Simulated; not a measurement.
`C[SiH](F)[SiH2]Cl` + `BN` → `BN[SiH2]Cl` + `C[SiH2]F` at 400 K and 1 bar (cleavage of the Si–Si bond).

Gas-phase electronic energies from the program, PBE0-D4/def2-TZVP geometries. CCSD(T)/CBS adds triple-zeta CCSD(T) − MP2 to the extrapolated MP2 energy (def2 sets, frozen cores). This one scheme is used for every species. One conformer a species, not always the lowest.

```json
{"species": "`C[SiH](F)[SiH2]Cl`", "CCSD(T)/CBS energy (Eh)": "-1179.51385", "H − E (kJ/mol)": "215.2", "S (J/(mol·K))": "423.4"}
{"species": "`BN`", "CCSD(T)/CBS energy (Eh)": "-81.93499", "H − E (kJ/mol)": "142.5", "S (J/(mol·K))": "243.5"}
{"species": "`BN[SiH2]Cl`", "CCSD(T)/CBS energy (Eh)": "-831.46864", "H − E (kJ/mol)": "179.8", "S (J/(mol·K))": "353.2"}
{"species": "`C[SiH2]F`", "CCSD(T)/CBS energy (Eh)": "-430.00374", "H − E (kJ/mol)": "171.0", "S (J/(mol·K))": "310.0"}
```

H − E and S are ideal-gas, rigid-rotor, harmonic terms from PBE0-D4/def2-TZVP, for one conformer and one mirror image of each species. 1 Eh = 2625.50 kJ/mol, R = 8.31446 J/(mol·K).

Problem. By hand: ΔE, ΔH, ΔS and ΔG.

Solution. ΔE = (-831.46864) + (-430.00374) − (-1179.51385) − (-81.93499) = -0.02354 Eh = -61.8 kJ/mol. Δ(H − E) = 179.8 + 171.0 − 215.2 − 142.5 = -6.9, so ΔH = -68.7 kJ/mol. ΔS = 353.2 + 310.0 − 423.4 − 243.5 = -3.7 J/(mol·K). ΔG = -68.7 − 400 × (-3.7)/1000 = -67.2 kJ/mol.

Problem. By hand: the equilibrium constant, and the temperature at which ΔG would vanish if ΔH and ΔS stayed fixed.

Solution. log₁₀ K = −ΔG/(RT ln 10) = 8.8. ΔG = 0 at ΔH/ΔS = 18568 K, far beyond where these terms or the molecules hold.

The number of gas molecules stays the same, so ΔS is small and ΔH decides. A doubt of 5 kJ/mol in ΔE shifts log₁₀ K by 0.7 here. Other conformers and mirror images would add mixing entropy, several J/(mol·K) or more a flexible species. Modes under 60 cm⁻¹, often nearly free rotors, make the harmonic entropy too high. These are equilibria of isolated gas molecules and say nothing of rates. Largest T1 diagnostic: 0.012 (customary marks: 0.02 for closed shells, 0.045 for open ones).

Wall-clock times of runs on species here (6 to 11 atoms): PBE0-D4/def2-TZVP relaxation (4 runs), 3.3 to 30 s each; PBE0-D4/def2-TZVP vibrational analysis (4 runs), 9 s to 2.2 min each. They ran on 2 to 4 threads of AMD EPYC 7R13 or Intel Xeon at 2.8 GHz (where recorded). Some hosts were shared with other jobs. The program was a development build.
